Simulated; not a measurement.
C₃H₆Si, SMILES `C#CC[SiH3]`. Total charge 0; spin multiplicity 1. The geometry is a stationary point of PBE0-D4/def2-TZVP.

```xyz
10

C     1.873   -0.543    1.352
C     1.025    0.108    0.804
C    -0.018    0.836    0.118
Si   -1.102   -0.337   -0.899
H     2.629   -1.106    1.844
H    -0.652    1.369    0.834
H     0.411    1.588   -0.552
H    -1.736   -1.335   -0.002
H    -0.271   -1.032   -1.912
H    -2.160    0.451   -1.586
```

(1) What is the dipole moment at PBE/def2-TZVPP? (Best estimate.)

(2) And with r2SCAN, B3LYP, ωB97M-V? (Best estimate.)

(3) Give the Mulliken charges with PBE, B3LYP, ωB97M-V in def2-TZVPP. (Best estimate.)

## Answers

(1) Computed: 0.71 D, with components (-0.31, 0.62, -0.14) D in this frame, pointing from negative to positive charge.

(2) The calculation gave: r2SCAN 0.73 D, B3LYP 0.69 D, ωB97M-V 0.68 D.

(3) The calculation gave: 
```tsv
atom	PBE	B3LYP	ωB97M-V
C1	0.03	0.06	-0.01
C2	-0.29	-0.37	-0.29
C3	-0.25	-0.28	-0.34
Si4	0.22	0.30	0.20
H5	0.20	0.25	0.24
H6	0.11	0.11	0.13
H7	0.11	0.11	0.13
H8	-0.05	-0.06	-0.02
H9	-0.05	-0.06	-0.02
H10	-0.06	-0.07	-0.03
```

B3LYP here is the variant with VWN-RPA as its local correlation; programs differ in this.

Wall-clock times of runs on this molecule (10 atoms): PBE0-D4/def2-TZVPP single point, 2.4 s; B97M-V/def2-TZVPP single point, 6.5 s; wB97M-V/def2-TZVPP single point, 8.5 s; PBE0-D4/def2-TZVP relaxation, 17 s; PBE0-D4/def2-TZVP vibrational analysis, 1.9 min. They ran on 2 threads of AMD EPYC 9R14. The hosts were shared, so the times are rough. The program was a development build.
